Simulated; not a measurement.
**From O to Se: the atomisation energy (no zero-point term)**

All atoms of one element are swapped for its congeners: C3H9AlO3 `C[O][Al]([O]C)[O]C`; C3H9AlS3 `C[S][Al]([S]C)[S]C`; C3H9AlSe3 `C[Se][Al]([Se]C)[Se]C`. All are singlets with charge 0.

Shapes, held fixed at every level: PBE0-D4/def2-TZVP. Programs: an electronic-structure code. Values in eV.

```tsv
level	C3H9AlO3	C3H9AlSe3
SPW92/def2-TZVPP	74.70	65.62
r2SCAN-D4/def2-TZVPP	65.50	58.07
B3LYP-D4/def2-TZVPP	65.27	57.57
r2SCAN0-D4/def2-TZVPP	64.35	57.38
wB97M-V/def2-TZVPP	65.47	57.55
CCSD(T)/def2-TZVPP	63.79	56.45
```

Task: Estimate the column for C3H9AlS3 from its neighbours.

Result: The mean of the neighbours at CCSD(T)/def2-TZVPP is 60.12 eV, against 58.09 from the run: the member lies nearer Se. All rows: SPW92/def2-TZVPP 67.71; r2SCAN-D4/def2-TZVPP 60.06; B3LYP-D4/def2-TZVPP 59.50; r2SCAN0-D4/def2-TZVPP 59.37; wB97M-V/def2-TZVPP 60.00; CCSD(T)/def2-TZVPP 58.09 eV. At CCSD(T)/def2-TZVPP the atomisation energy falls at every step, from 63.79 to 56.45 eV. Every level shows the same order. Relativity is left out for Se unless named. Correlated rows may include outer-core shells of Se, which these sets cover unevenly. Spin-orbit coupling, which grows down the group, is left out (summed over each molecule's free atoms 0.05, 0.09, 0.37 eV).

Cost: 18 timed runs behind this (inputs of 16 atoms) took 4.1 to 27 s of wall time each (median 8.3 s), on one NVIDIA H100 GPU, with 2 to 4 threads of AMD EPYC 7R13. Among them: r2SCAN-D4/def2-TZVPP single point (3 runs), 7 to 13 s each; CCSD(T)/def2-TZVPP single point (3 runs), 25 to 27 s each. This isn't a like-for-like benchmark. The hosts and some GPUs were shared, so the times are rough. The program was a development build.
